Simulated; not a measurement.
Values are calculated unless marked as measured or tabulated.
Question: The francium ion Fr4+, [Hg] 6p3. Level of theory: non-relativistic Kohn-Sham, PBE, spin-polarised, spherical densities, point nucleus (a radial shooting solver on a logarithmic mesh with Libxc functionals). Every spin shell is full or empty, so the densities are truly spherical. Functionals are evaluated on that one density, not self-consistently. Rank these orbital-free kinetic functionals by their error against the exact value of the orbitals, and give that value: Thomas-Fermi, von Weizsacker, TF + vW/9, TF + vW/5, LC94, revAPBEK, Perdew 92, Thakkar, Pearson, DePristo-Kress, Ernzerhof.

Answer: Exact: 22471.4 hartree. From best to worst, with 100 (|E| - |E exact|)/|E exact| (equal figures are ties): LC94 +0.04, DePristo-Kress -0.18, revAPBEK +0.19, Ernzerhof -0.45, Perdew 92 -0.65, TF + vW/9 -0.65, Thakkar -0.79, Pearson -0.80, TF + vW/5 +2.41, Thomas-Fermi -4.48, von Weizsacker -65.58.

The calculation behind this took 0.44 s (wall time) on one thread (processor not recorded).
